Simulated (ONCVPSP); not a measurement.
**Configuration tests for Rn (Z = 86) (ONCV)**

radon (Rn), optimised norm-conserving Vanderbilt (ONCV), made with ONCVPSP 4.0.1 (PBE, scalar-relativistic). Core [Kr] 4d10 4f14, reference 5s2 5p6 5d10 6s2 6p6. Waves: 5s+6s: rc 1.30 bohr, ncon 4, nbas 7, qcut 9.6 1/bohr, 2 projectors; 5p+6p: rc 1.40 bohr, ncon 3, nbas 6, qcut 11.5 1/bohr, 2 projectors; 5d: rc 1.05 bohr, ncon 3, nbas 6, qcut 10.3 1/bohr, local. Local part: the d channel. Core correction: none.

Energies are relative to the spin-unpolarised reference configuration 5s2 5p6 5d10 6s2 6p6; without spin polarisation the order of configurations can differ from experiment.

```tsv
valence configuration	charge	ΔE all-electron (eV)	error AE − PS (meV)
5s2 5p6 5d10 6s2 6p5	+1	11.750	-4.5
5s2 5p6 5d10 6s2 6p4	+2	32.133	-14
5s2 5p6 5d10 6s2 6p3	+3	61.839	-29
```

Q: What are ΔE and the potential's error for 5s2 5p5 5d10 6s2 6p6?

A: ΔE = 135.827 eV all-electron; the error (AE − PS) is -238 meV.

Cost: the ONCVPSP run behind this took 3.5 s on one thread (processor not recorded).
